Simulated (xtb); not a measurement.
xtb input (GFN2-xTB):

```bash
xtb mol.xyz --gfn 2 --sp --chrg 0 --uhf 2
```
mol.xyz:
```
4

O      1.44913498     0.03865306    -0.14248464
S      0.00196946     0.00005253    -0.00019365
F     -0.70021681     1.55096580    -0.06442035
F     -0.59140444    -1.58541747     0.19141763
```

Output:

```
-----------------------------------------------------------
     |                   =====================                   |
     |                           x T B                           |
     |                   =====================                   |
     |                         S. Grimme                         |
     |          Mulliken Center for Theoretical Chemistry        |
     |                    University of Bonn                     |
      -----------------------------------------------------------

   xtb is free software: you can redistribute it and/or modify it under
   the terms of the GNU Lesser General Public License as published by
   the Free Software Foundation, either version 3 of the License, or
   (at your option) any later version.

   xtb is distributed in the hope that it will be useful,
   but WITHOUT ANY WARRANTY; without even the implied warranty of
   MERCHANTABILITY or FITNESS FOR A PARTICULAR PURPOSE.  See the
   GNU Lesser General Public License for more details.

   Cite this work as:
   * C. Bannwarth, E. Caldeweyher, S. Ehlert, A. Hansen, P. Pracht,
     J. Seibert, S. Spicher, S. Grimme, WIREs Comput. Mol. Sci., 2020, 11,
     e01493. DOI: 10.1002/wcms.1493

   for GFN2-xTB:
   * C. Bannwarth, S. Ehlert and S. Grimme., J. Chem. Theory Comput., 2019,
     15, 1652-1671. DOI: 10.1021/acs.jctc.8b01176
   for GFN1-xTB:
   * S. Grimme, C. Bannwarth, P. Shushkov, J. Chem. Theory Comput., 2017,
     13, 1989-2009. DOI: 10.1021/acs.jctc.7b00118
   for GFN0-xTB:
   * P. Pracht, E. Caldeweyher, S. Ehlert, S. Grimme, ChemRxiv, 2019, preprint.
     DOI: 10.26434/chemrxiv.8326202.v1
   for GFN-FF:
   * S. Spicher and S. Grimme, Angew. Chem. Int. Ed., 2020, 59, 15665-15673.
     DOI: 10.1002/anie.202004239

   for ALPB and GBSA implicit solvation:
   * S. Ehlert, M. Stahn, S. Spicher, S. Grimme, J. Chem. Theory Comput.,
     2021, 17, 4250-4261. DOI: 10.1021/acs.jctc.1c00471

   for ddCOSMO and CPCM-X implicit solvation:
   * M. Stahn, S. Ehlert, S. Grimme, J. Phys. Chem. A,
     2023, XX, XXXX-XXXX. DOI: 10.1021/acs.jpca.3c04382

   for DFT-D4:
   * E. Caldeweyher, C. Bannwarth and S. Grimme, J. Chem. Phys., 2017,
     147, 034112. DOI: 10.1063/1.4993215
   * E. Caldeweyher, S. Ehlert, A. Hansen, H. Neugebauer, S. Spicher,
     C. Bannwarth and S. Grimme, J. Chem. Phys., 2019, 150, 154122.
     DOI: 10.1063/1.5090222
   * E. Caldeweyher, J.-M. Mewes, S. Ehlert and S. Grimme, Phys. Chem. Chem. Phys.
     2020, 22, 8499-8512. DOI: 10.1039/D0CP00502A

   for sTDA-xTB:
   * S. Grimme and C. Bannwarth, J. Chem. Phys., 2016, 145, 054103.
     DOI: 10.1063/1.4959605

   in the mass-spec context:
   * V. Asgeirsson, C. Bauer and S. Grimme, Chem. Sci., 2017, 8, 4879.
[...]

 transition dipole moment (au) for excitation:          13          14
     X       Y       Z
   0.0447   0.0395   0.4650  total (au/Debye):    0.469   1.192
 dE (eV)             :    2.980
 oscillator strength :  0.22693E-01

 SCC (total)                   0 d,  0 h,  0 min,  0.003 sec
 SCC setup                      ...        0 min,  0.000 sec (  2.807%)
 Dispersion                     ...        0 min,  0.000 sec (  0.824%)
 classical contributions        ...        0 min,  0.000 sec (  0.511%)
 integral evaluation            ...        0 min,  0.000 sec ( 15.261%)
 iterations                     ...        0 min,  0.001 sec ( 43.213%)
 molecular gradient             ...        0 min,  0.000 sec ( 19.555%)
 printout                       ...        0 min,  0.000 sec ( 17.523%)

         :::::::::::::::::::::::::::::::::::::::::::::::::::::
         ::                     SUMMARY                     ::
         :::::::::::::::::::::::::::::::::::::::::::::::::::::
         :: total energy             -16.664056448953 Eh    ::
         :: gradient norm              0.046592943374 Eh/a0 ::
         :: HOMO-LUMO gap              4.985097388197 eV    ::
         ::.................................................::
         :: SCC energy               -16.686763847260 Eh    ::
         :: -> isotropic ES            0.032987008302 Eh    ::
         :: -> anisotropic ES          0.005030267557 Eh    ::
         :: -> anisotropic XC         -0.003513102089 Eh    ::
         :: -> dispersion             -0.001676213687 Eh    ::
         :: repulsion energy           0.022707398307 Eh    ::
         :: add. restraining           0.000000000000 Eh    ::
         :: total charge               0.000000000000 e     ::
         :::::::::::::::::::::::::::::::::::::::::::::::::::::

           -------------------------------------------------
          |                Property Printout                |
           -------------------------------------------------

    * Orbital Energies and Occupations

         #    Occupation            Energy/Eh            Energy/eV
      -------------------------------------------------------------
         1        2.0000           -0.8649561             -23.5367
         2        2.0000           -0.8504045             -23.1407
         3        2.0000           -0.7922766             -21.5589
         4        2.0000           -0.6931221             -18.8608
         5        2.0000           -0.6035049             -16.4222
         6        2.0000           -0.5843981             -15.9023
         7        2.0000           -0.5726057             -15.5814
         8        2.0000           -0.5530875             -15.0503
         9        2.0000           -0.5525545             -15.0358
        10        2.0000           -0.5479866             -14.9115
Note: The following floating-point exceptions are signalling: IEEE_DENORMAL
normal termination of xtb
        11        2.0000           -0.5360633             -14.5870
        12        2.0000           -0.5191771             -14.1275
        13        1.0000           -0.4649492             -12.6519
        14        1.0000           -0.3554410              -9.6720 (HOMO)
        15                         -0.1722421              -4.6869 (LUMO)
        16                         -0.1372438              -3.7346
        17                         -0.0296573              -0.8070
        18                          0.0472404               1.2855
        19                          0.1995973               5.4313
        20                          0.3164919               8.6122
        21                          0.9435278              25.6747
      -------------------------------------------------------------
                  HL-Gap            0.1831990 Eh            4.9851 eV
             Fermi-level           -0.3779523 Eh          -10.2846 eV

     #   Z          covCN         q      C6AA      α(0)
     1   8 O        0.860    -0.404    21.761     6.254
     2  16 S        2.426     0.934   108.576    17.538
     3   9 F        0.783    -0.265    11.927     4.079
     4   9 F        0.783    -0.265    11.927     4.079

 Mol. C6AA /au·bohr⁶  :        472.377360
 Mol. C8AA /au·bohr⁸  :      14667.130361
 Mol. α(0) /au        :         31.950709

Wiberg/Mayer (AO) data.
largest (>0.10) Wiberg bond orders for each atom

 ---------------------------------------------------------------------------
     #   Z sym  total        # sym  WBO       # sym  WBO       # sym  WBO
 ---------------------------------------------------------------------------
     1   8 O    2.065 --     2 S    1.799     3 F    0.133     4 F    0.133
     2  16 S    3.447 --     1 O    1.799     4 F    0.824     3 F    0.824
     3   9 F    1.065 --     2 S    0.824     1 O    0.133     4 F    0.108
     4   9 F    1.065 --     2 S    0.824     1 O    0.133     3 F    0.108
 ---------------------------------------------------------------------------

Topologies differ in total number of bonds
Writing topology from bond orders to xtbtopo.mol

molecular dipole:
                 x           y           z       tot (Debye)
 q only:       -0.457      -0.012       0.045
   full:       -0.422      -0.011       0.042       1.079
molecular quadrupole (traceless):
                xx          xy          yy          xz          yz          zz
 q only:       -1.464       0.089      -2.707       0.543       0.584       4.171
  q+dip:       -1.572       0.135      -3.825       0.671       0.781       5.398
   full:       -1.673       0.110      -3.274       0.638       0.698       4.946

           -------------------------------------------------
          | TOTAL ENERGY              -16.664056448953 Eh   |
          | GRADIENT NORM               0.046592943374 Eh/α |
          | HOMO-LUMO GAP               4.985097388197 eV   |
           -------------------------------------------------

------------------------------------------------------------------------
------------------------------------------------------------------------
 total:
 SCF:
```
